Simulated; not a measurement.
mer-MoBr3(py)3 (C15H15Br3MoN3). Total charge 0; doublet. Geometry r2SCAN-D4/def2-SVP; atoms count from 1.

```xyz
37

Mo    0.5002   -0.3382    0.9181
Br   -1.6821    0.1975    2.1265
Br    2.5464   -0.7815   -0.5402
Br    1.6494   -1.1150    3.0256
N    -0.4937    0.3334   -0.9045
C     0.1223    1.1772   -1.7720
C    -0.4818    1.6271   -2.9400
C    -1.7757    1.1998   -3.2539
C    -2.4132    0.3288   -2.3649
C    -1.7510   -0.0771   -1.2124
H     1.1406    1.4718   -1.5090
H     0.0692    2.3064   -3.5949
H    -2.2739    1.5366   -4.1669
H    -3.4245   -0.0393   -2.5536
H    -2.2289   -0.7369   -0.4850
N     1.1942    1.7032    1.2553
C     0.3641    2.7618    1.1179
C     0.7850    4.0738    1.3114
C     2.1152    4.3169    1.6620
C     2.9728    3.2244    1.8073
C     2.4818    1.9390    1.5987
H    -0.6726    2.5262    0.8644
H     0.0674    4.8887    1.1911
H     2.4749    5.3371    1.8224
H     4.0212    3.3549    2.0854
H     3.1160    1.0567    1.7073
N    -0.2214   -2.3608    0.5295
C    -0.1359   -2.9157   -0.7007
C    -0.6012   -4.1972   -0.9784
C    -1.1807   -4.9478    0.0475
C    -1.2671   -4.3771    1.3191
C    -0.7796   -3.0898    1.5238
H     0.3438   -2.3035   -1.4686
H    -0.5002   -4.5949   -1.9909
H    -1.5538   -5.9586   -0.1398
H    -1.7055   -4.9200    2.1596
H    -0.8218   -2.6080    2.5028
```

In the def2 sets Mo takes a core potential; there is no spin–orbit coupling. Single mean-field runs in def2-TZVP are fitted with def2-universal-jkfit. The charge 0 doublet is spin-contaminated (final ⟨S²⟩ up to 1.69, 0.75 for a pure state). The name describes the quartet; other states may take another shape. At PBE0-D4/def2-TZVP a quartet of charge 0 lies 0.65 eV below the doublet, each at its own geometry.

(1) Estimate the Mulliken populations of the heavy atoms from the PBE0/def2-TZVP orbitals of the program.

(2) Where does the spin sit?

(3) And the Mayer bond orders between heavy atoms (over 0.3)?

Results:

(1) 
```
atom  charge (e)  spin (α − β)  d electrons
 Mo1        0.24          1.10         4.39
 Br2       -0.42          0.02            –
 Br3       -0.42          0.02            –
 Br4       -0.41         -0.03            –
  N5       -0.17          0.01            –
  C6       -0.01         -0.06            –
  C7       -0.09          0.04            –
  C8       -0.13         -0.07            –
  C9       -0.09          0.04            –
 C10       -0.01         -0.06            –
 N16       -0.13         -0.04            –
 C17       -0.01          0.02            –
 C18       -0.10         -0.02            –
 C19       -0.12          0.03            –
 C20       -0.10         -0.02            –
 C21        0.02          0.03            –
 N27       -0.13         -0.04            –
 C28       -0.01          0.02            –
 C29       -0.10         -0.02            –
 C30       -0.12          0.03            –
 C31       -0.10         -0.02            –
 C32        0.02          0.03            –
```
Mulliken values depend strongly on the basis.

(2) Summed by element: Mo 1.10, Br 0.00, N -0.08, C -0.02, H 0.01, of 1 unpaired in all. Largest on single atoms: Mo1 1.10, C8 -0.07, C6 -0.06.

(3) Mo1–Br2 1.06 (2.55 Å); Mo1–Br3 1.06 (2.55 Å); Mo1–Br4 1.02 (2.52 Å); Mo1–N5 0.46 (2.18 Å); Mo1–N16 0.47 (2.18 Å); Mo1–N27 0.47 (2.18 Å); N5–C6 1.31 (1.36 Å); N5–C10 1.31 (1.36 Å); C6–C7 1.46 (1.39 Å); C7–C8 1.42 (1.40 Å); C8–C9 1.42 (1.40 Å); C9–C10 1.46 (1.39 Å); N16–C17 1.32 (1.35 Å); N16–C21 1.33 (1.35 Å); C17–C18 1.45 (1.39 Å); C18–C19 1.43 (1.40 Å); C19–C20 1.44 (1.40 Å); C20–C21 1.45 (1.39 Å); N27–C28 1.32 (1.35 Å); N27–C32 1.33 (1.35 Å); C28–C29 1.45 (1.39 Å); C29–C30 1.43 (1.40 Å); C30–C31 1.44 (1.40 Å); C31–C32 1.45 (1.39 Å).
